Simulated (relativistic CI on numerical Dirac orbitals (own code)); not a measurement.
# Inner-shell lines of Pm XXXIX

These numbers are calculated, not measured: Dirac-Coulomb-Breit CI, separate exchange-only KLI orbitals for each configuration, model QED, unscaled Slater integrals (own radial code, finite nucleus).

Configuration list (outside the closed core 1s2 2s2 3s2 3p6): 2p6.3d5, 2p5.3d6, 2p5.3d5.4s. Levels of other configurations are missing.

The table holds the strongest lines. The upper levels have an inner-shell vacancy. Auger decay, open to those above the ionisation limit, is not computed, and radiative decays to configurations outside the model are missing too. Absolute energies can be off by a few tenths of a per cent, so close lines can change order. LS names give the leading component, which can be well under half, for lower levels too. Brackets number the levels in order of energy.

```
  λ (Å)                   Upper                 Lower   A (s⁻¹)  gA (s⁻¹)
2.21555   2p5.3d6 2F°_7/2 [143]   2p6.3d5 2G_7/2 [34]  3.79e+14  3.03e+15
2.21545  2p5.3d6 2H°_11/2 [134]  2p6.3d5 2H_11/2 [28]  2.29e+14  2.75e+15
2.21453  2p5.3d6 2I°_13/2 [108]  2p6.3d5 2I_13/2 [15]  5.19e+14  7.26e+15
2.21437    2p5.3d6 4D°_7/2 [44]    2p6.3d5 4P_5/2 [1]  3.79e+14  3.03e+15
2.21334    2p5.3d6 2F°_7/2 [84]    2p6.3d5 2F_7/2 [9]  4.70e+14  3.76e+15
2.21327   2p5.3d6 4F°_9/2 [114]   2p6.3d5 2H_9/2 [19]  3.54e+14  3.54e+15
2.21319    2p5.3d6 4G°_9/2 [75]    2p6.3d5 4G_9/2 [6]  3.41e+14  3.41e+15
  2.213   2p5.3d6 2G°_9/2 [131]   2p6.3d5 2G_9/2 [25]  5.55e+14  5.55e+15
2.21297  2p5.3d6 4G°_11/2 [107]  2p6.3d5 2I_11/2 [13]  3.42e+14  4.11e+15
2.21126   2p5.3d6 2P°_3/2 [154]   2p6.3d5 2D_5/2 [37]  7.57e+14  3.03e+15
2.21106   2p5.3d6 4G°_11/2 [79]   2p6.3d5 4G_11/2 [4]  5.96e+14  7.16e+15
2.21101    2p5.3d6 4P°_5/2 [50]    2p6.3d5 4P_5/2 [1]  7.42e+14  4.45e+15
2.21094    2p5.3d6 4F°_7/2 [77]    2p6.3d5 4G_7/2 [3]  3.32e+14  2.66e+15
2.21073   2p5.3d6 2F°_5/2 [130]   2p6.3d5 2F_7/2 [23]  5.60e+14  3.36e+15
2.21003   2p5.3d6 4D°_7/2 [138]   2p6.3d5 2G_9/2 [25]  3.61e+14  2.89e+15
2.20928   2p5.3d6 2F°_7/2 [149]   2p6.3d5 2G_9/2 [32]  8.42e+14  6.74e+15
2.20907    2p5.3d6 4F°_3/2 [93]    2p6.3d5 4D_5/2 [7]  6.42e+14  2.57e+15
2.20868   2p5.3d6 2G°_9/2 [147]  2p6.3d5 2H_11/2 [28]  8.83e+14  8.83e+15
2.20851   2p5.3d6 2F°_5/2 [151]   2p6.3d5 2G_7/2 [34]  5.12e+14  3.07e+15
2.20816   2p5.3d6 2F°_7/2 [120]   2p6.3d5 4G_9/2 [14]  5.55e+14  4.44e+15
2.20805    2p5.3d6 2G°_9/2 [89]   2p6.3d5 4G_11/2 [4]  4.14e+14  4.14e+15
2.20804    2p5.3d6 4F°_7/2 [95]    2p6.3d5 4G_9/2 [6]  7.91e+14  6.33e+15
 2.2078  2p5.3d6 2H°_11/2 [124]  2p6.3d5 2I_13/2 [15]  9.06e+14  1.09e+16
2.20704    2p5.3d6 4P°_5/2 [92]    2p6.3d5 4G_7/2 [3]  4.78e+14  2.87e+15
2.20678   2p5.3d6 2H°_9/2 [122]  2p6.3d5 2I_11/2 [13]  5.47e+14  5.47e+15
2.02445  2p5.3d6 2I°_13/2 [166]  2p6.3d5 2I_13/2 [15]  3.19e+14  4.47e+15
2.02434   2p5.3d6 2D°_5/2 [158]    2p6.3d5 2F_7/2 [9]  4.36e+14  2.61e+15
2.02354   2p5.3d6 4F°_9/2 [170]   2p6.3d5 2H_9/2 [19]  2.74e+14  2.74e+15
2.02262   2p5.3d6 4F°_9/2 [156]   2p6.3d5 4G_11/2 [4]  4.98e+14  4.98e+15
2.02229   2p5.3d6 2F°_7/2 [213]   2p6.3d5 2D_5/2 [37]  4.50e+14  3.60e+15
2.02121   2p5.3d6 4D°_7/2 [202]   2p6.3d5 2G_9/2 [32]  3.93e+14  3.15e+15
2.02097   2p5.3d6 2G°_9/2 [196]  2p6.3d5 2H_11/2 [28]  3.62e+14  3.62e+15
2.02062   2p5.3d6 2D°_5/2 [216]   2p6.3d5 2D_5/2 [37]  4.68e+14  2.81e+15
2.02052  2p5.3d6 2H°_11/2 [197]  2p6.3d5 2H_11/2 [28]  5.75e+14  6.91e+15
2.01967  2p5.3d6 2H°_11/2 [174]  2p6.3d5 2I_13/2 [15]  5.65e+14  6.78e+15
```

The calculation behind this needed 0.58 s of wall time on one thread (processor not recorded).
